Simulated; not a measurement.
Input:

Input:
```yaml
crystal:
  periodic: [false, false, false]
  atoms:
    - {symbol: Si, position_ang: [-0.83391929, 0.11700443, -0.05170771]}
    - {symbol: P, position_ang: [1.33206519, -0.04264171, -0.58157033]}
    - {symbol: H, position_ang: [-1.54447564, -0.85968741, -0.87564436]}
    - {symbol: H, position_ang: [-1.25071185, 1.48017077, -0.37702595]}
    - {symbol: H, position_ang: [-1.10175193, -0.15065373, 1.36351930]}
    - {symbol: H, position_ang: [1.55295267, -1.22423181, 0.10219461]}
    - {symbol: H, position_ang: [1.78715011, 0.72295405, 0.47638883]}
basis:
  gaussian:
    orbitals: def2-TZVP
hamiltonian:
  xc: b3lyp
  dispersion: d3bj
relax: {f_tol: 0.002, max_steps: 150}
```

### Question
Predict the final energy.

### Answer
-633.91770 Eh (B3LYP-D3(BJ)/def2-TZVP). The basis has 104 functions.
